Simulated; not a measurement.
All-electron atom: Am IV in [Rn] 5f6. Calculated with a radial shooting solver on a logarithmic mesh with Libxc functionals: Dirac Kohn-Sham, Slater X-alpha with alpha = 0.667, spin-unpolarised, spherical densities, finite nucleus; open shells fill j = l - 1/2 first; Fermi nuclear charge, rms radius 5.9048 fm.

Normalised radial functions P(r) = r R(r) (large component), r in bohr:

```
   r/bohr * 5d3/2, o 5d5/2, + 5f7/2 (the largest magnitude, 1.3, reaches the edge; | marks zero, & curves that meet)
0.0009572                             &
 0.001105                             &
 0.001277                             &
 0.001486                             &
 0.001716                             &
 0.001982                             &
 0.002308                             &
 0.002665                             &
 0.003103                             &
 0.003583                             &
 0.004138                             &
 0.004817                             &
 0.005564                             &
 0.006425                             &
  0.00748                             &
 0.008639                             &
  0.01006                             &
  0.01161                             &
  0.01341                             &*
  0.01562                             +&
  0.01803                             +&
  0.02099                             +o*
  0.02425                             + &
    0.028                             +  &
   0.0326                             +   &
  0.03765                             +    &
  0.04348                             +     o*
  0.05062                             |+     o*
  0.05845                             |+       &
  0.06805                             | +       &
  0.07859                             | +        &
  0.09076                             |  +      &
   0.1057                             |   +    &
    0.122                             |     &
   0.1409                             |*o    +
   0.1641                         *o  |       +
   0.1895                    *o       |        +
   0.2206               *o            |         +
   0.2547              &              |        +
   0.2942               &             |       +
   0.3425                   o *       |    +
   0.3955                           o *+
   0.4605                         +   |      o *
   0.5318                     +       |               o *
   0.6142                +            |                      o*
    0.715            +                |                         o*
   0.8257          +                  |                         &
   0.9536         +                   |                     *o
     1.11          +                  |                *o
    1.282            +                |          *o
    1.493              +              |      *o
    1.724                 +           |   &
    1.991                   +         | &
    2.318                      +      |&
    2.676                        +    &
    3.091                          +  &
    3.598                           + &
    4.156                            +&
    4.838                            +&
    5.587                             &
```

5d3/2: eigenvalue -142.58 eV, 2 radial nodes at r = 0.146, 0.398 bohr, <r> = 0.808 bohr, 90 % of the charge inside 1.18 bohr. 5d5/2: eigenvalue -132.37 eV, 2 radial nodes at r = 0.152, 0.411 bohr, <r> = 0.836 bohr, 90 % of the charge inside 1.22 bohr. 5f7/2 (empty): eigenvalue -27.017 eV, 1 radial node at r = 0.413 bohr, <r> = 1.28 bohr, 90 % of the charge inside 2.05 bohr.

Time and hardware: the calculation behind this took 0.41 s of wall time on one thread (processor not recorded).
